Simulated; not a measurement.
Reactions of ClGaH3NS, SMILES `[NH2][Ga]([SH])[Cl]`.

Gas-phase electronic energies from the program, PBE0-D4/def2-TZVP geometries. CCSD(T)/CBS adds triple-zeta CCSD(T) − MP2 to the extrapolated MP2 energy (def2 sets, frozen cores). Double bonds are as drawn, so ΔE can hold a change between cis and trans. DFT in def2-TZVPP. def2 core potentials past Kr. For Br, Ga, Ge, Mo, Sn outer-core shells are correlated without core-valence functions, which leaves a few kJ/mol of doubt a bond. Scalar relativity is left out up to krypton. One conformer a species, not always the lowest.

```json
{"reaction": "`[NH2][Ga]([SH])[Cl]` + `C[N](C)[Ge][OH]` → `C[N](C)[Ga]([NH2])[SH]` + `[OH][Ge][Cl]`", "ωB97X-V (kJ/mol)": "24", "CCSD/CBS(def2) (kJ/mol)": "23", "MP2/CBS(def2) (kJ/mol)": "25", "CCSD(T)/CBS(def2) (kJ/mol)": "24"}
{"reaction": "`[NH2][Ga]([SH])[Cl]` + `C/N=C/S` → `[NH2][Ga]([SH])[SH]` + `C/N=C/Cl`", "ωB97X-V (kJ/mol)": "49", "CCSD/CBS(def2) (kJ/mol)": "49", "MP2/CBS(def2) (kJ/mol)": "49", "CCSD(T)/CBS(def2) (kJ/mol)": "47"}
{"reaction": "`[NH2][Ga]([SH])[Cl]` + `F[SiH]1BO1` → `[F][Ga]([SH])[Cl]` + `N[SiH]1BO1`", "ωB97X-V (kJ/mol)": "26", "CCSD/CBS(def2) (kJ/mol)": "36", "MP2/CBS(def2) (kJ/mol)": "36", "CCSD(T)/CBS(def2) (kJ/mol)": "36"}
{"reaction": "`[NH2][Ga]([SH])[Cl]` + `BN(C)[SiH2]N` → `[NH2][Ga]([NH2])[Cl]` + `BN(C)[SiH2]S`", "ωB97X-V (kJ/mol)": "54", "CCSD/CBS(def2) (kJ/mol)": "52", "MP2/CBS(def2) (kJ/mol)": "50", "CCSD(T)/CBS(def2) (kJ/mol)": "51"}
{"reaction": "`[NH2][Ga]([SH])[Cl]` + `[O]=[Mo]([F])([F])([F])[Cl]` → `[NH2][Ga]([F])[SH]` + `[O]=[Mo]([F])([F])([Cl])[Cl]`", "ωB97X-V (kJ/mol)": "56", "CCSD/CBS(def2) (kJ/mol)": "46", "MP2/CBS(def2) (kJ/mol)": "28", "CCSD(T)/CBS(def2) (kJ/mol)": "42"}
{"reaction": "`[NH2][Ga]([SH])[Cl]` + `CNBOCF` → `C[NH][Ga]([SH])[Cl]` + `NBOCF`", "ωB97X-V (kJ/mol)": "5", "CCSD/CBS(def2) (kJ/mol)": "4", "MP2/CBS(def2) (kJ/mol)": "3", "CCSD(T)/CBS(def2) (kJ/mol)": "4"}
{"reaction": "`[NH2][Ga]([SH])[Cl]` + `[Br][SnH3]` → `[NH2][Ga]([Cl])[Br]` + `[SH][SnH3]`", "ωB97X-V (kJ/mol)": "10", "CCSD/CBS(def2) (kJ/mol)": "11", "MP2/CBS(def2) (kJ/mol)": "11", "CCSD(T)/CBS(def2) (kJ/mol)": "11"}
```

Largest T1 diagnostic: 0.024, for `[O]=[Mo]([F])([F])([Cl])[Cl]`.

Wall-clock times of runs on species here (4 to 15 atoms): PBE0-D4/def2-TZVPP single point (22 runs), 1 to 14 s each on 2 to 4 threads, plus one NVIDIA H100 GPU for one of the runs; wB97X-V/def2-TZVPP single point (22 runs), 2.7 to 22 s each on 2 to 4 threads, plus one NVIDIA H100 GPU for one of the runs; CCSD(T)/def2-TZVPP single point (22 runs), 3.7 s to 6.2 min each on 2 to 4 threads, plus one NVIDIA H100 GPU for 3 of the runs; PBE0-D4/def2-TZVP vibrational analysis (16 runs), 25 s to 6.8 min each on 2 to 4 threads. They ran on various AMD EPYC, Arm Neoverse and Intel Xeon processors (where recorded). Some hosts and some GPUs were shared with other jobs. The program was a development build.
